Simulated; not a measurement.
All-electron atom: Lr V in [Hg] 5f14 6p5 (not the ground configuration).

Method: Dirac Kohn-Sham, PBE, spin-unpolarised, spherical densities, point nucleus; open shells are shared between the two j in proportion to 2j + 1; computed with a radial shooting solver on a logarithmic mesh with Libxc functionals.

Energy parts (eV):
| part | energy |
|---|---|
| total | -1028090.00 |
| kinetic | 1367345.53 |
| electron-nucleus | -2751622.55 |
| Hartree | 372357.17 |
| exchange-correlation | -16170.16 |

Orbitals (lengths in bohr, moments of r in powers of bohr; r(max) is where P^2 peaks):
| orbital | occ. | eigenvalue (eV) | r(max) | <1/r> | <r> |
|---|---|---|---|---|---|
| 1s1/2 | 2 | -153889.7 | 0.006450 | 154.8 | 0.01138 |
| 2s1/2 | 2 | -30094.03 | 0.04031 | 40.21 | 0.04689 |
| 2p1/2 | 2 | -29094.73 | 0.02769 | 39.97 | 0.03730 |
| 2p3/2 | 4 | -22248.28 | 0.03820 | 26.01 | 0.04918 |
| 3s1/2 | 2 | -7886.308 | 0.1148 | 14.34 | 0.1231 |
| 3p1/2 | 2 | -7437.628 | 0.1056 | 14.19 | 0.1149 |
| 3p3/2 | 4 | -5813.641 | 0.1261 | 10.47 | 0.1361 |
| 3d3/2 | 4 | -5147.254 | 0.09608 | 10.38 | 0.1165 |
| 3d5/2 | 6 | -4843.813 | 0.1013 | 9.734 | 0.1225 |
| 4s1/2 | 2 | -2164.924 | 0.2545 | 6.131 | 0.2651 |
| 4p1/2 | 2 | -1957.366 | 0.2498 | 6.000 | 0.2619 |
| 4p3/2 | 4 | -1510.680 | 0.2882 | 4.732 | 0.3018 |
| 4d3/2 | 4 | -1195.173 | 0.2746 | 4.561 | 0.2947 |
| 4d5/2 | 6 | -1117.590 | 0.2850 | 4.334 | 0.3059 |
| 4f5/2 | 6 | -701.8554 | 0.2365 | 4.103 | 0.2873 |
| 4f7/2 | 8 | -679.9300 | 0.2409 | 4.017 | 0.2926 |
| 5s1/2 | 2 | -537.5607 | 0.5147 | 2.793 | 0.5351 |
| 5p1/2 | 2 | -450.8608 | 0.5242 | 2.672 | 0.5500 |
| 5p3/2 | 4 | -332.3099 | 0.6000 | 2.181 | 0.6332 |
| 5d3/2 | 4 | -208.5436 | 0.6310 | 1.963 | 0.6870 |
| 5d5/2 | 6 | -191.2563 | 0.6542 | 1.870 | 0.7148 |
| 6s1/2 | 2 | -111.2633 | 1.070 | 1.168 | 1.164 |
| 6p1/2 | 1.66667 | -84.5893 | 1.151 | 1.047 | 1.279 |
| 6p3/2 | 3.33333 | -64.9928 | 1.361 | 0.8472 | 1.522 |
| 5f5/2 | 6 | -53.7274 | 0.7555 | 1.384 | 0.9547 |
| 5f7/2 | 8 | -51.0118 | 0.7717 | 1.343 | 0.9829 |

The highest occupied level is 5f7/2 at -51.012 eV. Summed over all electrons, <r^2> = 42.78 bohr^2, which gives a Langevin (diamagnetic) susceptibility term of -33.9 x 10^-6 cm^3/mol.

Time and hardware: the run behind this took 0.29 s on one thread (processor not recorded).
